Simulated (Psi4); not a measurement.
C$_{2}$H$_{5}$N, triplet (typed; the unrestricted solution is spin-contaminated), at a GFN2-xTB geometry (a higher spin typed on purpose: for a closed-shell molecule this is an excited state), with bond 6-1 at 1.5 times its length.

Here is a job for Psi4.
```
memory 2 GB

molecule mol {
0 3
  C     1.182204   -0.187045    0.007617
  N    -0.136987    0.028125    0.449493
  C    -1.197139    0.183774   -0.355505
  H     1.537460    0.647190   -0.614808
  H     1.832214   -0.292396    0.876649
  H     1.293245   -1.539150   -0.930735
  H    -1.931252   -0.615643   -0.336592
  H    -1.646134    1.172049   -0.366423
}

set basis 6-31g**
set reference uhf
set stability_analysis check
set scf_type pk

energy('scf')
print_variables()
```

Q: What does this run give for the <S^2>, nuclear repulsion energy, number of basis functions?

A: 
```yaml
"<S^2>": 2.188
nuclear_repulsion_energy: 69.4810 Eh
number_of_basis_functions: 70
```

The <S^2> belongs to the state on which the SCF converged, which isn't shown to be the lowest. The other two values follow from the geometry and the basis alone.
